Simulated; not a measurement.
```yaml
crystal:
  periodic: [false, false, false]
  atoms:
    - {symbol: C, position_ang: [-6.663631, 0.004593, 1.494724]}
    - {symbol: C, position_ang: [-5.311336, 0.354998, 1.672566]}
    - {symbol: C, position_ang: [-4.277610, -0.127685, 0.910833]}
    - {symbol: C, position_ang: [-2.945674, 0.314053, 0.975161]}
    - {symbol: C, position_ang: [-1.820493, -0.196556, 0.218147]}
    - {symbol: C, position_ang: [-0.584698, 0.187291, 0.374649]}
    - {symbol: C, position_ang: [0.546872, -0.233974, -0.395158]}
    - {symbol: C, position_ang: [1.814393, 0.140365, -0.208190]}
    - {symbol: C, position_ang: [2.932861, -0.296540, -1.024365]}
    - {symbol: C, position_ang: [4.223400, 0.087744, -0.825134]}
    - {symbol: C, position_ang: [5.367515, -0.384583, -1.691561]}
    - {symbol: C, position_ang: [6.627983, 0.055595, -1.498545]}
    - {symbol: H, position_ang: [-6.858359, -0.827788, 0.731326]}
    - {symbol: H, position_ang: [-7.431651, 0.348304, 2.141521]}
    - {symbol: H, position_ang: [-5.123769, 1.056086, 2.403393]}
    - {symbol: H, position_ang: [-4.483298, -0.808842, 0.044389]}
    - {symbol: H, position_ang: [-2.687557, 1.014285, 1.827965]}
    - {symbol: H, position_ang: [-2.031418, -0.915037, -0.625159]}
    - {symbol: H, position_ang: [-0.316974, 0.995293, 1.161015]}
    - {symbol: H, position_ang: [0.332617, -0.912686, -1.186324]}
    - {symbol: H, position_ang: [2.040180, 0.917412, 0.585142]}
    - {symbol: H, position_ang: [2.707983, -1.048776, -1.864663]}
    - {symbol: H, position_ang: [4.515372, 0.794841, -0.064317]}
    - {symbol: H, position_ang: [5.113336, -1.103538, -2.477331]}
    - {symbol: H, position_ang: [7.403567, -0.361642, -2.098103]}
    - {symbol: H, position_ang: [6.853775, 0.775151, -0.702902]}
basis:
  gaussian: {orbitals: "6-31++G**", nuclear_model: gaussian}
hamiltonian: {xc: {name: B2PLYP}}
scf: {omitted_lower_state_checks: [starts]}
output: {forces: true}
```

```sh
$ dft run in.yaml --threads 4 --pin off --events-out ev --progress --plain --max-ram 6963MiB
```

It prints (some lines left out):

```
Functional definition: B2PLYP
2813 factors; integrals over basis functions are off by at most 1.1e-3 eV
mean field evaluation 1: about -12625.9947 eV, gradient 7.2e1 eV
mean field evaluation 2: about -12627.4924 eV, gradient 7.1e1 eV
mean field evaluation 4: about -12640.8261 eV, gradient 6.2e0 eV
mean field evaluation 8: about -12640.9768 eV, gradient 6.5e-1 eV
mean field evaluation 16: about -12640.9781 eV, gradient 8.2e-4 eV
mean field -12640.97814639 eV, -464.5473785172 hartree, gradient 2.8e-6 eV, S^2 0.000000; 0 other end points of the search recorded, 0 dependent functions left out; unrestricted orbitals would lower it
12 core orbitals not correlated: weight in the atoms' cores, before any rotation towards them, 1.000 or more for the frozen orbitals, at most 0.000 for the correlated occupied ones
reference -12640.97849831 eV, -464.5473914500 hartree; 31, 31 occupied and 269, 269 virtual orbitals, 2813 factors
second order -54.77949276 eV of doubles, -0.00000000 eV of singles
Total energy: -12655.76896136 eV, -465.0909309415 hartree
Atom 0 at    -6.663631     0.004593     1.494724 Å, force     3.084004    -1.577839    -1.389699 eV/Å
Atom 1 at    -5.311336     0.354998     1.672566 Å, force    -5.034668    -0.925940    -0.285006 eV/Å
Atom 2 at    -4.277610    -0.127685     0.910833 Å, force     3.909011    -0.732847    -3.018858 eV/Å
Atom 3 at    -2.945674     0.314053     0.975161 Å, force    -1.021211    -0.138018     1.587400 eV/Å
Atom 4 at    -1.820493    -0.196556     0.218147 Å, force    -3.823267    -1.377954    -1.488451 eV/Å
Atom 5 at    -0.584698     0.187291     0.374649 Å, force     3.840933     2.903714     2.054477 eV/Å
Atom 6 at     0.546872    -0.233974    -0.395158 Å, force    -1.013467    -0.315803     0.011962 eV/Å
Atom 7 at     1.814393     0.140365    -0.208190 Å, force     1.641556     1.525411     0.801017 eV/Å
Atom 8 at     2.932861    -0.296540    -1.024365 Å, force    -0.188093    -0.943480    -0.724687 eV/Å
Atom 9 at     4.223400     0.087744    -0.825134 Å, force     0.995337    -0.810067    -1.655326 eV/Å
Atom 10 at     5.367515    -0.384583    -1.691561 Å, force    -1.369940     0.611504     1.120758 eV/Å
Atom 11 at     6.627983     0.055595    -1.498545 Å, force    -0.783914    -0.072492     0.358807 eV/Å
Atom 12 at    -6.858359    -0.827788     0.731326 Å, force    -0.118269     1.452490     1.189316 eV/Å
Atom 13 at    -7.431651     0.348304     2.141521 Å, force    -0.603448     0.304522     0.309233 eV/Å
Atom 14 at    -5.123769     1.056086     2.403393 Å, force     0.666258     1.598734     1.693144 eV/Å
Atom 15 at    -4.483298    -0.808842     0.044389 Å, force    -0.094008     0.397806     0.969168 eV/Å
Atom 16 at    -2.687557     1.014285     1.827965 Å, force    -0.259385    -0.670911    -1.093710 eV/Å
Atom 17 at    -2.031418    -0.915037    -0.625159 Å, force     0.031838     0.610850     0.986382 eV/Å
Atom 18 at    -0.316974     0.995293     1.161015 Å, force    -0.660635    -1.392708    -1.089255 eV/Å
Atom 19 at     0.332617    -0.912686    -1.186324 Å, force    -0.113712    -0.703400    -0.700098 eV/Å
Atom 20 at     2.040180     0.917412     0.585142 Å, force    -0.199637    -1.029144    -0.827351 eV/Å
Atom 21 at     2.707983    -1.048776    -1.864663 Å, force     0.331922     1.192262     1.305719 eV/Å
Atom 22 at     4.515372     0.794841    -0.064317 Å, force    -0.210637     0.168145     0.337681 eV/Å
Atom 23 at     5.113336    -1.103538    -2.477331 Å, force     0.205576     0.175945     0.208364 eV/Å
Atom 24 at     7.403567    -0.361642    -2.098103 Å, force     0.716676     0.058167    -0.273664 eV/Å
Atom 25 at     6.853775     0.775151    -0.702902 Å, force     0.071180    -0.308948    -0.387322 eV/Å
Dipole moment:     0.082648     0.002197    -0.010940 e Å
Checks for a lower state left out: starts
```

Hardware: 4 threads of Arm Neoverse V2 on a shared host. Wall time 66 s, peak host memory 1.6 GiB.

The 6-31G sets use Cartesian d functions. Correlated methods freeze 12 core orbitals. The restricted singlet is unstable: a solution with broken spin symmetry lies lower.
